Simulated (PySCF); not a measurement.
Highest harmonic wavenumber (cm⁻¹) of eight boron compounds: PBE-D3(BJ) beside PBE0-D3(BJ), computed with PySCF for isolated molecules in the bases named; differences from unrounded values. The eight are the first of their class met in an unordered collection, after screening for sound electronic states; none was chosen by its value. Each level has its own optimised geometry.

```tsv
molecule	basis	PBE0-D3(BJ)
B(H)2(OH)(HNMe2) (C2H10BNO), SMILES BO.CNC (of its parts, which are bonded in the computed structure), neutral, multiplicity 1	def2-SVP	3960
B(Cl)(Me)2(OH2) (C2H8BClO), SMILES CB(C)Cl.O (of its parts, which are bonded in the computed structure), neutral, multiplicity 1	def2-SVP	3855
C₆H₃B, SMILES B(C#C)(C#C)C#C	def2-SVP	3477
B(All)(F)(H) (C₃H₆BF), SMILES C=CCBF	def2-SVP	3262
B(F)(Me)(SMe) (C2H6BFS), SMILES CSB(C)F	def2-SVP	3195
B(Cl)(Me)(SMe) (C2H6BClS), SMILES CSB(C)Cl	def2-SVP	3195
B(H)(Et)(vinyl) (C4H9B), SMILES C=CBCC	def2-SVP	3257
B(Br)(NH2)2 (BBrH₄N₂), SMILES NB(N)Br	def2-SVP	3767
```

**Question.** Estimate the PBE-D3(BJ) values and say how PBE-D3(BJ) differs from PBE0-D3(BJ) over the set. (An estimate is asked for; the answer gives what the named calculation found.)

**Answer.** 
| molecule | PBE-D3(BJ) | difference |
|---|---|---|
| B(H)2(OH)(HNMe2) (C2H10BNO), SMILES BO.CNC (of its parts, which are bonded in the computed structure), neutral, multiplicity 1 | 3786 | -174 |
| B(Cl)(Me)2(OH2) (C2H8BClO), SMILES CB(C)Cl.O (of its parts, which are bonded in the computed structure), neutral, multiplicity 1 | 3676 | -179 |
| C₆H₃B, SMILES B(C#C)(C#C)C#C | 3393 | -84 |
| B(All)(F)(H) (C₃H₆BF), SMILES C=CCBF | 3169 | -93 |
| B(F)(Me)(SMe) (C2H6BFS), SMILES CSB(C)F | 3104 | -91 |
| B(Cl)(Me)(SMe) (C2H6BClS), SMILES CSB(C)Cl | 3105 | -90 |
| B(H)(Et)(vinyl) (C4H9B), SMILES C=CBCC | 3159 | -98 |
| B(Br)(NH2)2 (BBrH₄N₂), SMILES NB(N)Br | 3649 | -118 |
PBE-D3(BJ) lies below PBE0-D3(BJ) in 8 and above it in 0 of the eight; the mean signed difference is -116 and the largest -179 cm⁻¹.
